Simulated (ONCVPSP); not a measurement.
**Building the ONCV potential for Es (PBE, fully relativistic).**

einsteinium, optimised norm-conserving Vanderbilt (ONCV), made with ONCVPSP 4.0.1 (PBE, fully relativistic). Core [Xe] 4f14 5d10, reference 5f11 6s2 6p6 6d0.5 7s1.5. Waves: 6s+7s: rc 2.05 bohr, ncon 4, nbas 7, qcut 4.6 1/bohr, 2 projectors; 6p: rc 1.60 bohr, ncon 4, nbas 9, qcut 4.4 1/bohr, 2 projectors, debl 1.4 Ha; 6d: rc 3.95 bohr, ncon 4, nbas 9, qcut 3.3 1/bohr, 2 projectors, debl 3 Ha; 5f: rc 1.30 bohr, ncon 4, nbas 8, qcut 12 1/bohr, 2 projectors, debl 4 Ha. Local part: polynomial inside 1.20 bohr (lpopt 5, dvloc0 0 Ha). Core correction: Teter function, fcfact 4.9, rcfact 1.75.

Open shells are filled in proportion to 2j + 1.

Poles of the logarithmic derivatives, all-electron (AE) and pseudo (PS). Narrow ghost or core levels that the grid stepped over were put in at their known energies. s: poles at -1.8, 4.6 (AE) and -3.2, -1.8, 4.5 (PS) Ha. p3/2: poles at 2.2 (AE) and 2.1, 2.4 (PS) Ha. p1/2: poles at 0.6 (AE) and 0.6, 4.7 (PS) Ha. d5/2: poles at 0.2, 1.5, 3.8 (AE) and 0.2, 1.7, 3.9 (PS) Ha. d3/2: poles at 0.1, 1.4, 3.7 (AE) and 0.1, 1.6, 2.1, 3.8 (PS) Ha. f7/2: poles at 1.5 (AE) and 1.5 (PS) Ha. f5/2: poles at 1.3 (AE) and 1.3 (PS) Ha. Test radii: s 2.08, p3/2 1.63, p1/2 1.63, d5/2 4.01, d3/2 4.01, f7/2 1.32, f5/2 1.32 bohr.

- Cutoffs needed: 87 Ha and 108 Ha (the cutoffs (Ha) at which the residual kinetic energy of the hardest occupied pseudo-wave falls to 1 and 0.1 mHa per electron)
- Ghost test: ghosts flagged at negative energy: s at -87.2 eV; GHOST(+) flagged for d5/2 at 40.1 eV, d3/2 at 58.0 eV, p3/2 at 59.9 eV, p1/2 at 126.3 eV; a true bound ghost makes a file unfit for plane-wave use
- Configuration tests: 3 of 4 tests not solved or not reliable
- rms error of d²Exc/dni dnj: 5.06 mHa without and 1.83 mHa with the model core

The ONCVPSP run behind this took 12 s on one thread (processor not recorded).
